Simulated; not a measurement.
Spin polarisation of the 5f4 shell in Np. Start: [Rn] 5f(up 2, down 2) 6d(up 0.5, down 0.5) 7s2; electrons of 5f are moved from spin down to spin up, other shells keep equal spins. Calculated with a radial shooting solver on a logarithmic mesh with Libxc functionals: scalar-relativistic Kohn-Sham, r2SCAN, spin-polarised, spherical densities, finite nucleus; meta-GGA in the generalised Kohn-Sham scheme; Fermi nuclear charge, rms radius of each element as measured or else 0.836 A^(1/3) + 0.57 fm.

[
 {"moment (Bohr magnetons)": "0", "E - E(0) (eV)": "0.000", "e(5f up) (eV)": "-4.095", "e(5f down) (eV)": "-4.095", "6d down minus up (eV)": "0.000", "7s down minus up (eV)": "0.000"},
 {"moment (Bohr magnetons)": "1", "E - E(0) (eV)": "-0.183", "e(5f up) (eV)": "-4.443", "e(5f down) (eV)": "-3.713", "6d down minus up (eV)": "0.183", "7s down minus up (eV)": "0.073"},
 {"moment (Bohr magnetons)": "2", "E - E(0) (eV)": "-0.731", "e(5f up) (eV)": "-4.757", "e(5f down) (eV)": "-3.295", "6d down minus up (eV)": "0.368", "7s down minus up (eV)": "0.147"},
 {"moment (Bohr magnetons)": "3", "E - E(0) (eV)": "-1.646", "e(5f up) (eV)": "-5.036", "e(5f down) (eV)": "-2.839", "6d down minus up (eV)": "0.559", "7s down minus up (eV)": "0.223"},
 {"moment (Bohr magnetons)": "4", "E - E(0) (eV)": "-2.930", "e(5f up) (eV)": "-5.279", "e(5f down) (eV)": "-2.341", "6d down minus up (eV)": "0.758", "7s down minus up (eV)": "0.302"}
]

At moment 4 the spin-polarisation energy is -2.930 eV and the 5f exchange splitting 2.937 eV, that is 0.734 eV per Bohr magneton; E = -I m^2/4 would give I = 0.733 eV.

Timing: 5 timed runs behind this took 0.28 to 0.31 s of wall time each (median 0.29 s), on one thread (processor not recorded).
